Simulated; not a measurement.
Reactions of H6InNO2Si (`[NH2][In]([OH])[O][SiH3]`).

Isolated molecules relaxed with PBE0-D4/def2-TZVP; ΔE leaves out vibrations. CCSD(T)/CBS adds triple-zeta CCSD(T) − MP2 to the extrapolated MP2 energy (def2 sets, frozen cores). This one scheme is used for every species, atoms too. For atomizations the MP2-based limit and the directly extrapolated one differ by several kJ/mol either way, and by 10 to 25 for some Ge, Se and Sn compounds, so smaller differences from it don't rank the levels. Open shells (•) are unrestricted, without spin–orbit coupling. Spin–orbit coupling would lower the free atoms: a little for O, Si; strongly for In. def2 core potentials past Kr. For Br, In outer-core shells are correlated without core-valence functions, so the limit isn't a true one: a few kJ/mol of doubt a bond, and 10 to 20 or more in all where bonds break to atoms. Scalar relativity is left out up to krypton. One conformer a species, not always the lowest.

Order these by ΔE at CCSD(T)/CBS, lowest first. (Best estimate.)
A. `[NH2][In]([OH])[O][SiH3]` + `[SiH3]CBS` → `[NH2][In]([OH])[BH]S` + `[SiH3]CO[SiH3]`
B. `[NH2][In]([OH])[O][SiH3]` + `O=CO` → `[NH2][In]([OH])[C](=O)O` + silanol
C. `[NH2][In]([OH])[O][SiH3]` + H–F → `[OH][In]([F])[O][SiH3]` + NH₃
D. `[NH2][In]([OH])[O][SiH3]` → 6 H• + In• + N• + 2 O• + Si•
E. `[NH2][In]([OH])[O][SiH3]` + NH₃ → `[NH2][In]([NH2])[O][SiH3]` + H₂O
F. `[NH2][In]([OH])[O][SiH3]` + `OB(Br)O[SiH3]` → `[NH2][In]([OH])[Br]` + `OB(O[SiH3])O[SiH3]`
G. `[NH2][In]([OH])[O][SiH3]` + `N[SiH]1N=C1Cl` → `[NH2][In]([NH2])[O][SiH3]` + `O[SiH]1N=C1Cl`
H. `[NH2][In]([OH])[O][SiH3]` + NH₃ → `[NH2][In]([NH2])[OH]` + silanol

F (-1.45 eV), C (-0.34 eV), G (-0.18 eV), E (+0.17 eV), H (+0.47 eV), B (+0.67 eV), A (+1.78 eV), D (+37.10 eV).

Largest T1 diagnostic: 0.017, for `[NH2][In]([OH])[C](=O)O`.

Wall-clock times of runs on species here (2 to 13 atoms): PBE0-D4/def2-TZVP relaxation (18 runs), 0.76 s to 1.9 min each on 2 to 4 threads, plus one NVIDIA H100 GPU for 3 of the runs; PBE0-D4/def2-TZVP vibrational analysis (18 runs), 0.8 s to 7.2 min each on 2 to 4 threads, plus one NVIDIA H100 GPU for 3 of the runs. They ran on various AMD EPYC, Arm Neoverse and Intel Xeon processors (where recorded). Some hosts and some GPUs were shared, and the program was a development build.
